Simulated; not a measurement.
Abridged output of a molecular run:

```
Functional definition: HF
1261 factors; integrals over basis functions are off by at most 1.5e-3 eV
mean field evaluation 1: about -12051.3453 eV, gradient 3.0e1 eV
mean field evaluation 2: about -12051.4853 eV, gradient 3.0e1 eV
mean field evaluation 4: about -12054.1413 eV, gradient 3.4e0 eV
mean field evaluation 8: about -12054.1837 eV, gradient 2.5e-1 eV
mean field -12054.18409728 eV, -442.9830949555 hartree, gradient 1.5e-6 eV, S^2 0.000000; 0 other end points of the search recorded, 0 dependent functions left out
8 core orbitals not correlated: weight in the atoms' cores, before any rotation towards them, 1.000 or more for the frozen orbitals, at most 0.000 for the correlated occupied ones
reference -12054.18409728 eV, -442.9830949555 hartree; 20, 20 occupied and 89, 89 virtual orbitals, 1261 factors
second order -18.48202475 eV of doubles, -0.00000000 eV of singles
cycle   1  -19.41323810 eV  change   -9.3e-1 eV  update   1.1e-1
cycle   2  -19.95120922 eV  change   -5.4e-1 eV  update   3.3e-2
cycle   3  -20.07234274 eV  change   -1.2e-1 eV  update   1.7e-2
cycle   4  -20.07105413 eV  change    1.3e-3 eV  update   4.8e-3
cycle   5  -20.06858724 eV  change    2.5e-3 eV  update   2.3e-3
cycle   6  -20.06838188 eV  change    2.1e-4 eV  update   7.6e-4
cycle   7  -20.06814470 eV  change    2.4e-4 eV  update   3.1e-4
cycle   8  -20.06809979 eV  change    4.5e-5 eV  update   1.1e-4
cycle   9  -20.06812817 eV  change   -2.8e-5 eV  update   4.2e-5
perturbative correction -0.57817291 eV, -0.0212474626 hartree
Total energy: -12074.83039835 eV, -443.7418325255 hartree
```

Its atoms:

Cartesian coordinates in Å:
```
C 1.0510 1.1305 -0.7145
B 0.3077 -0.2363 -0.9225
C -1.0334 -0.5046 -0.2801
F -1.7589 -1.6046 -0.6513
Sb 0.1148 -1.1218 1.6394
H 2.0956 1.0067 -0.4152
H 0.5654 1.8233 -0.0227
H 1.0867 1.6210 -1.6963
H 0.8058 -1.1218 -1.5600
H -1.7058 0.2772 0.0721
H -0.1355 0.4130 2.3466
H -1.3933 -1.6825 2.2045
```

Which basis set was used?
A. def2-SVP
B. def2-TZVPPD
C. cc-pV(T+d)Z
D. cc-pV(Q+d)Z

A. It gives 117 functions.

Write the keys of the input that set method, charge and spin (a neutral closed shell needs none for the last two).


```yaml
correlation: {method: ccsd_t}
```

Wall times of runs on this molecule (12 atoms): CCSD(T)/def2-SVP single point, 10 s; CCSD(T)/def2-TZVPP single point, 3.6 min. They ran on 4 threads (processor not recorded). The program was a development build.
